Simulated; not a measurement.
Reactions of FH3O2SeSi (`O[Si](O)(F)[SeH]`).

Program: an electronic-structure code. Geometries: PBE0-D4/def2-TZVP. ΔE: electronic, gas phase. CCSD(T)/CBS is the MP2 limit (def2-TZVPP, def2-QZVPP) plus CCSD(T) − MP2 in def2-TZVPP, frozen cores. This one scheme is used for every species. Double bonds are as drawn, so ΔE can hold a change between cis and trans. DFT in def2-TZVPP. def2 core potentials past Kr. For In, Se outer-core shells are correlated without core-valence functions, which leaves a few kJ/mol of doubt a bond. Scalar relativity is left out up to krypton. Each species was taken in one conformer, which may not be the lowest.

```
                                                                     reaction  HF/CBS(def2) (kJ/mol)  CCSD/CBS(def2) (kJ/mol)  MP2/CBS(def2) (kJ/mol)  ωB97X-V (kJ/mol)  CCSD(T)/CBS(def2) (kJ/mol)
          `O[Si](O)(F)[SeH]` + `CN(C)[SiH]` → `O[SiH](F)[SeH]` + `CN(C)[Si]O`                    -11                      -13                     -18               -17                         -14
      `O[Si](O)(F)[SeH]` + `OCC[SiH2]Cl` → `O[Si](O)(F)C[SiH2]Cl` + `OC[SeH]`                     44                       38                      37                35                          36
          `O[Si](O)(F)[SeH]` + `CO/C=C/Cl` → `CO/C=C\[SeH]` + `O[Si](O)(F)Cl`                    -77                      -72                     -75               -68                         -71
                       `O[Si](O)(F)[SeH]` + `COC` → `COC[SeH]` + `O[SiH](O)F`                     96                       94                      93                92                          92
                 `O[Si](O)(F)[SeH]` + `O[SiH3]` → `O[Si](O)(F)O[SiH3]` + H₂Se                   -107                      -82                     -72               -78                         -78
                    `O[Si](O)(F)[SeH]` + `NC=O` → `N[Si](O)(O)F` + `O=C[SeH]`                     32                       26                      28                35                          25
            `O[Si](O)(F)[SeH]` + `N=C(N)Cl` → `N=C(Cl)[SeH]` + `N[Si](O)(O)F`                     26                       20                      20                30                          19
                     `O[Si](O)(F)[SeH]` + `CBC` → `CB(C)[SeH]` + `O[SiH](O)F`                    -24                      -31                     -35               -28                         -34
`O[Si](O)(F)[SeH]` + `[F][In]([F])[F]` → `[F][In]([F])[SeH]` + `O[Si](O)(F)F`                   -196                     -182                    -178              -168                        -177
                        `O[Si](O)(F)[SeH]` + `CC` → `C[Si](O)(O)F` + `C[SeH]`                     49                       50                      53                49                          50
```

Largest T1 diagnostic: 0.018, for `[F][In]([F])[F]`.

Wall-clock times of runs on species here (3 to 13 atoms): PBE0-D4/def2-TZVPP single point (29 runs), 0.3 to 6.5 s each on 2 to 4 threads, plus one NVIDIA H100 GPU for one of the runs; CCSD(T)/def2-QZVPP single point (6 runs), 5.5 s to 4.8 min each on 2 threads, plus one NVIDIA H100 GPU for 4 of the runs; PBE0-D4/def2-TZVP relaxation (29 runs), 1.9 s to 3.8 min each on 2 to 4 threads, plus one NVIDIA H100 GPU for 3 of the runs; PBE0-D4/def2-TZVP vibrational analysis (24 runs), 4.5 s to 3.6 min each on 2 to 4 threads, plus one NVIDIA H100 GPU for one of the runs. They ran on various AMD EPYC, Arm Neoverse and Intel Xeon processors (where recorded). Some hosts and some GPUs were shared, so the times are rough. The program was a development build.
